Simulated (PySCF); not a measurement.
GeH3Se3Cl

The system: GeH3Se3Cl, a small molecule; neutral, singlet. The structure, one conformer, was relaxed in the gas phase by PBE0-D3(BJ)/def2-SVP. No frequency run checks that it is a minimum.

SMILES: [Cl][Ge]([SeH])([SeH])[SeH]

```xyz
8

Se    2.049    0.492    0.629
Ge   -0.221    0.553    0.033
Se   -0.656   -0.795   -1.833
Se   -1.803   -0.008    1.672
Cl   -0.571    2.656   -0.332
H     2.045   -0.981    0.655
H     0.666   -0.509   -2.415
H    -1.463   -1.437    1.562
```
Atom numbers follow the order of the file, from 1.

Shieldings: GIAO PBE0/pcSseg-1. Shifts are against computed references at the same level: H TMS (σ 31.27 ppm). Core levels by delta-SCF with SCAN, pcX-2 on the ionised atom and pcseg-1 elsewhere, spin-free X2C (2p3/2 is the spin-free 2p value less a third of a first-order spin-orbit splitting); from the vacuum level, for chosen atoms.

Give the NMR and core-level values of the distinct atoms.


```tsv
atoms	bonded to	σ (ppm)	δ (ppm)	core level (eV)
Se1	1 Ge + 1 H	1668.0	-	-
Ge2	1 Cl + 3 Se	1098.4	-	-
Se3	1 Ge + 1 H	1677.3	-	-
Se4	1 Ge + 1 H	1769.4	-	-
Cl5	1 Ge	791.2	-	2p3/2 205.52
H6	1 Se	29.19	2.07	-
H7	1 Se	28.73	2.54	-
H8	1 Se	29.38	1.89	-
```

Values are those of this one static structure; atoms that internal rotation interchanges would show their mean in an NMR spectrum.

By CAM-B3LYP/def2-SVPD (TDDFT singlets, Tamm-Dancoff triplets, ionisation by delta-SCF), where does absorption start, and what does vertical ionisation take?

The lowest singlet lies at 4.15 eV (f 0.014), the strongest of the first 6 at 5.67 eV (f 0.044), the lowest triplet at 3.74 eV; vertical ionisation takes 9.30 eV.

Shieldings and excitations lack spin-orbit coupling, which matters at and next to atoms heavier than Zn.

The 3 runs behind this took 9.8 min in all, one thread each of Arm Neoverse N1 on a shared host, launched as `OMP_NUM_THREADS=1 python cluster_run.py task.json out`.
